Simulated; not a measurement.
Computed with an electronic-structure code on PBE0-D4/def2-TZVP structures; ΔE is electronic, products minus reactants. CCSD(T)/CBS is the MP2 limit (def2-TZVPP, def2-QZVPP) plus CCSD(T) − MP2 in def2-TZVPP, frozen cores. Functionals use def2-TZVPP. B3LYP here is the variant with VWN-RPA as its local correlation; programs differ in this. def2 core potentials past Kr. For As, Sn outer-core shells are correlated without core-valence functions, which leaves a few kJ/mol of doubt a bond. Scalar relativity is left out up to krypton. One conformer a species, not always the lowest.

Reaction (redistribution): `C[B]([SiH3])[SnH3]` + `CC[AsH]C` → `C[AsH]C[SiH3]` + `C[B](C)[SnH3]`

Question: Is it downhill or uphill in electronic energy at CCSD(T)/CBS, and by how much? (Estimate.)

Answer: Computed: Downhill: ΔE = -67.9 kJ/mol.

Question: What do these levels give: PBE-D4, PBE0-D4, ωB97M-V, r2SCAN, PBE0, B3LYP, CCSD(T)/def2-TZVPP, HF/def2-QZVPP, MP2/def2-QZVPP, SCS-MP2/def2-QZVPP, HF/CBS(def2), MP2/CBS(def2)? (Best estimate.)

Answer: Computed: PBE-D4 -61.6, PBE0-D4 -64.4, ωB97M-V -73.8, r2SCAN -68.8, PBE0 -64.2, B3LYP -67.0, CCSD(T)/def2-TZVPP -66.5, HF/def2-QZVPP -69.5, MP2/def2-QZVPP -75.3, SCS-MP2/def2-QZVPP -71.8, HF/CBS(def2) -69.6, MP2/CBS(def2) -75.7 kJ/mol.

Largest T1 diagnostic among the species: 0.014.

Wall-clock times of runs on species here (13 atoms): PBE-D4/def2-TZVPP single point (4 runs), 2.3 to 4.3 s each; CCSD(T)/def2-TZVPP single point (4 runs), 2.6 to 5.5 min each. They ran on 4 threads of various AMD EPYC, Arm Neoverse and Intel Xeon processors. The hosts were shared with other jobs. The program was a development build.
